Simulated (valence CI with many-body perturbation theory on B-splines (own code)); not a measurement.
Values are calculated unless marked as measured or tabulated.
# Sensitivity of CI+MBPT for Rg7+

Level of theory: relativistic CI+MBPT: four valence electrons over a frozen Dirac-Fock core [Rn] 5f14, a basis of 6 s, 6 p, 5 d, 5 f, 1 g functions for each j, with the one-electron correlation potential Σ1 (screened to all orders), the two-electron term Σ2, the three-electron term Σ3, Breit, model QED; selected single and double excitations, second order for the rest, scaled by the run's own slope (own B-spline code, finite nucleus).

No measured levels were compared; by estimate terms of the open shell hold to 2 to 4 % of their energy, and close levels can change places; different configurations can be misplaced against each other by 1,000 to 8,000 cm⁻¹. Only levels of the ground parity were solved; by the run's estimate the other parity begins above the list, which can be wrong where configurations are misplaced. The start configuration was taken from a lighter ion of the sequence.

The reference run has the lowest level (6d3/2^4) J=0 and an ionisation energy of 101.463 eV. Its largest variational space holds 9998 state functions.

Levels are named by their leading jj configuration (3d3/2^4 stands for four electrons in 3d with j = 3/2), which in mixed levels can hold well under half, so a name can repeat and another be missing. Letters in brackets count levels of one name in rising energy.

Changed runs:
A. Davidson tolerance 2e-05 → 0.0003
B. QED terms on → off
C. correlating orbitals by l 3 3 3 3 1 → 4 4 3 0 0; size limit of the variational space 10000 → 1500; second order for the rest on → off
D. start configuration 6d4 → 6s4 (bad on purpose)

Excitation energies of the reference run in cm⁻¹, and shifts in cm⁻¹:

```csv
Level,Reference,A,B,C
(6d3/2^3 6d5/2) J=1,23738,0,-78,-326
(6d3/2^3 6d5/2) J=2,34641,0,-94,+163
(6d3/2^3 6d5/2) J=4,36392,0,-79,+712
(6d3/2^3 6d5/2) J=3,38889,0,-91,+522
(6d3/2^2 6d5/2^2) J=0,56682,0,-164,-250
(6d3/2^2 6d5/2^2) J=2 [a],58538,0,-165,+561
(6d3/2^2 6d5/2^2) J=4 [a],59769,0,-159,+216
(6d3/2^2 6d5/2^2) J=3 [a],61107,0,-158,+472
(6d3/2^2 6d5/2^2) J=1,65874,0,-209,+424
(6d3/2^2 6d5/2^2) J=5,66042,0,-157,+823
(6d3/2^2 6d5/2^2) J=6,69638,0,-157,+1046
(6d3/2^2 6d5/2^2) J=2 [b],71488,0,-215,+1015
Ionisation energy (eV),101.463,0,-0.023,-0.144
```

No effect on these energies: A.

Run D: It gave no result: a shell was given more electrons than it holds. The program said: "a valence shell holds more than 4l+2 electrons".

Run times: 4 of the runs behind this took 62 to 86 s of wall time each, on one thread of Arm Neoverse V2. The hosts were shared with other jobs.
